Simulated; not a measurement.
Values are calculated unless marked as measured or tabulated.
U+, 91 electrons, occupied as [Rn] 5f2 6d1 7s2 (not the ground configuration). Level of theory: scalar-relativistic Kohn-Sham, PBE, spin-polarised, spherical densities, finite nucleus; open shells are filled with parallel spins first (spin-orbit coupling, left out, can overturn this in heavy ions); Fermi nuclear charge, rms radius 5.8571 fm (a radial shooting solver on a logarithmic mesh with Libxc functionals). Some entries of the table are withheld. Estimate them.

orbital,occ.,eigenvalue (hartree),<r^2> (bohr^2),r(max) (bohr)
1s down,1,-4260.406,0.0002620,0.008131
1s up,1,-4260.406,0.0002620,0.008131
2s up,1,-797.0681,0.003913,0.04832
2s down,1,-797.0673,0.003913,0.04832
2p up,3,-662.8019,0.003496,0.04127
2p down,3,-662.8013,0.003496,0.04127
3s up,1,-201.6138,0.02506,0.1367
3s down,1,-201.6067,0.02506,0.1367
3p up,3,-164.3149,0.02685,0.1395
3p down,3,-164.3075,0.02685,0.1395
3d up,5,-131.8247,0.02236,0.1140
3d down,5,-131.8187,0.02236,0.1140
4s up,1,-51.71668,0.1157,0.3045
4s down,1,-51.71162,0.1157,0.3045
4p up,3,-39.52311,0.1350,0.3254
4p down,3,-39.51887,0.1350,0.3254
4d up,5,-27.21027,0.1474,0.3285
4d down,5,-27.20560,0.1474,0.3285
4f up,7,-14.16184,0.1472,0.2855
4f down,7,-14.15459,0.1472,0.2855
5s up,1,-11.84812,0.4975,0.6335
5s down,1,-11.82298,0.4966,0.6331
5p up,3,-8.08012,0.6324,0.7037
5p down,3,-8.04687,0.6308,0.7031
5d up,5,-4.09684,0.8802,0.7959
5d down,5,-4.05469,0.8773,0.7947
6s up,1,-2.16216,2.356,1.341
6s down,1,-2.11047,2.361,1.341
6p up,3,-1.22827,3.516,1.591
6p down,3,-1.18029,3.542,1.592
5f up,2,-0.53582,2.300,(1)
5f down,0,-0.48589,2.334,(2)
7s up,1,-0.39471,14.03,3.184
6d up,1,(3),8.359,2.216
7s down,1,-0.37220,14.67,3.238
6d down,0,(4),8.871,2.241

Answer. 
(1) 5f up r(max) (bohr): 1.045
(2) 5f down r(max) (bohr): 1.042
(3) 6d up eigenvalue (hartree): -0.37535
(4) 6d down eigenvalue (hartree): -0.34085

The calculation behind this needed 0.35 s on one thread (processor not recorded).
